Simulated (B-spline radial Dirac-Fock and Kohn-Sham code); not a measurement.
## Ionisation cross sections of Zr⁺ by electron impact

System: Zr⁺, [Kr] 4d2 5s1.

Model: the relativistic binary-encounter-Bethe (RBEB) model with Dirac-Fock orbital kinetic energies; direct ionisation only. Program: an atomic code on a B-spline grid. For shells bound by less than 100 eV the term U + B of the denominator is divided by n when n is 3 or more, and by 2 for n = 1, 2 in singly charged ions. Excitation-autoionisation and multiple ionisation are left out; it is a semi-empirical estimate, least reliable for totals near the maximum.

Orbital inputs (open shells are filled statistically over j, and the NIST value is set on the highest orbital of the configuration average):

```
subshell    N   B (eV)             source of B   U (eV)
      1s    2  18116.6           Dirac-Fock −ε  22660.9
      2s    2   2587.5           Dirac-Fock −ε   4665.5
   2p1/2    2   2360.5           Dirac-Fock −ε   4617.2
   2p3/2    4   2274.0           Dirac-Fock −ε   4307.7
      3s    2    460.9           Dirac-Fock −ε   1201.0
   3p1/2    2    374.8           Dirac-Fock −ε   1134.5
   3p3/2    4    360.5           Dirac-Fock −ε   1072.8
   3d3/2    4    209.4           Dirac-Fock −ε    942.1
   3d5/2    6    206.8           Dirac-Fock −ε    927.2
      4s    2    74.83           Dirac-Fock −ε    231.7
   4p1/2    2    48.64           Dirac-Fock −ε    190.4
   4p3/2    4    46.74           Dirac-Fock −ε    180.4
   4d3/2  0.8    14.50           Dirac-Fock −ε    84.72
   4d5/2  1.2    14.39           Dirac-Fock −ε    83.12
      5s    1    13.13  NIST ionisation energy    28.68
```

Inner-shell cross sections in barn (the model is not trusted for the total of d- and f-block atoms):

| T (eV) | K | L1 | L2 | L3 | M4 | M5 |
| --- | --- | --- | --- | --- | --- | --- |
| 300 | – | – | – | – | 211000 | 338000 |
| 500 | – | – | – | – | 515000 | 803000 |
| 1000 | – | – | – | – | 734000 | 1.13e+06 |
| 2000 | – | – | – | – | 712000 | 1.09e+06 |
| 3000 | – | 429 | 844 | 2160 | 627000 | 960000 |
| 5000 | – | 2050 | 2660 | 6040 | 493000 | 753000 |
| 10000 | – | 3210 | 3820 | 8350 | 323000 | 492000 |
| 15000 | – | 3260 | 3800 | 8200 | 244000 | 372000 |
| 20000 | 6.20 | 3100 | 3580 | 7680 | 198000 | 302000 |
| 30000 | 36.1 | 2730 | 3120 | 6650 | 147000 | 224000 |
| 50000 | 64.3 | 2190 | 2480 | 5240 | 102000 | 155000 |
| 100000 | 77.7 | 1550 | 1740 | 3670 | 63300 | 96300 |
| 200000 | 75.7 | 1130 | 1270 | 2650 | 42600 | 64800 |
| 300000 | 73.4 | 982 | 1090 | 2290 | 35700 | 54300 |
| 1e+06 | 76.2 | 832 | 924 | 1930 | 28100 | 42700 |

Values without a named source are computed, but for edge energies of neutral atoms, which are taken from tables.
